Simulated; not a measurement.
Consider the redistribution: `O[SiH2]OC[SiH3]` + `O=CSB[SiH3]` → `O=CS[SiH2]O` + `[SiH3]BOC[SiH3]`.

Computed with an electronic-structure code on PBE0-D4/def2-TZVP structures; ΔE is electronic, products minus reactants. CCSD(T)/CBS adds triple-zeta CCSD(T) − MP2 to the extrapolated MP2 energy (def2 sets, frozen cores). Functionals use def2-TZVPP. B3LYP here is the variant with VWN-RPA as its local correlation; programs differ in this. One conformer a species, not always the lowest.

`O[SiH2]OC[SiH3]`:

Z-matrix (Å, degrees):
```
Si
O 1 1.640
O 1 1.634 2 109.4
H 1 1.479 2 112.3 3 -115.8
H 1 1.492 2 106.8 3 122.2
C 2 1.419 1 125.5 3 -148.9
H 3 0.958 1 117.8 2 55.6
Si 6 1.893 2 110.9 1 -99.6
H 6 1.095 2 108.1 1 139.8
H 6 1.099 2 111.3 1 23.2
H 8 1.487 6 109.3 2 61.1
H 8 1.489 6 109.4 2 -179.3
H 8 1.485 6 110.1 2 -58.9
```

`O=CSB[SiH3]`:

Cartesian coordinates in Å:
```
O 2.761 -1.167 1.396
C 1.757 -0.732 0.936
S 0.558 0.178 1.926
B -0.725 0.598 0.788
Si -0.965 0.235 -1.177
H 1.457 -0.834 -0.122
H -1.602 1.214 1.319
H -1.103 1.551 -1.860
H -2.243 -0.511 -1.339
H 0.106 -0.531 -1.868
```

`O=CS[SiH2]O`:

```xyz
9

O    -1.436   -0.806   -0.551
C    -0.762   -0.462   -1.488
S     0.756    0.417   -1.376
Si    0.654    0.673    0.783
O     0.610   -0.747    1.585
H    -1.045   -0.685   -2.530
H    -0.523    1.530    1.048
H     1.922    1.347    1.129
H    -0.177   -1.268    1.399
```

`[SiH3]BOC[SiH3]`:

```xyz
14

Si    2.132    1.820   -0.646
B     0.592    0.627   -0.094
O     0.353   -0.494   -0.784
C    -0.708   -1.400   -0.484
Si   -1.819   -1.045    1.016
H     3.047    2.039    0.511
H     1.611    3.158   -1.049
H     2.927    1.267   -1.776
H    -0.118    0.908    0.844
H    -1.339   -1.470   -1.376
H    -0.260   -2.391   -0.353
H    -2.598    0.209    0.870
H    -1.058   -1.031    2.290
H    -2.762   -2.197    1.030
```

```csv
level,ΔE (kJ/mol)
PBE-D4,-29.4
B3LYP-D4,-22.0
HF/def2-TZVPP,-9.7
SCS-MP2/def2-TZVPP,-17.6
CCSD(T)/def2-TZVPP,-20.2
MP2/def2-QZVPP,-18.6
SCS-MP2/def2-QZVPP,-16.9
MP2/CBS(def2),-18.8
```

(1) What does CCSD(T)/CBS give? (An estimate is asked.)

Largest T1 diagnostic among the species: 0.017.

Results:

(1) The calculation gave: -19.6 kJ/mol. The listed levels differ from it by -9.8, -2.4, 9.9, 2.0, -0.6, 1.0, 2.7, 0.8 kJ/mol.

In def2-TZVPP, CCSD(T) changes the Hartree–Fock value by −10.5 kJ/mol (the triples alone add −2.3 kJ/mol) and MP2 changes it by −9.7 kJ/mol. From PBE to PBE0 (25 % exact exchange), in def2-TZVPP and without D4, ΔE moves by +3.7 kJ/mol.

CCSD(T)/CBS has its own doubt, a few kJ/mol and more with outer-core shells, so smaller differences from it don't rank the levels.

Wall times of runs on species here (9 to 14 atoms): PBE-D4/def2-TZVPP single point (4 runs), 1.3 to 4 s each; PBE0-D4/def2-TZVPP single point (4 runs), 1.6 to 4.7 s each; B3LYP-D4/def2-TZVPP single point (4 runs), 2.3 to 7.5 s each; MP2/def2-QZVPP single point (4 runs), 9.5 to 46 s each; PBE0-D4/def2-TZVP relaxation (4 runs), 16 to 58 s each; CCSD(T)/def2-TZVPP single point (4 runs), 41 s to 18 min each. They ran on 4 threads of various AMD EPYC and Arm Neoverse processors. The hosts were shared, so the times are rough. The program was a development build.
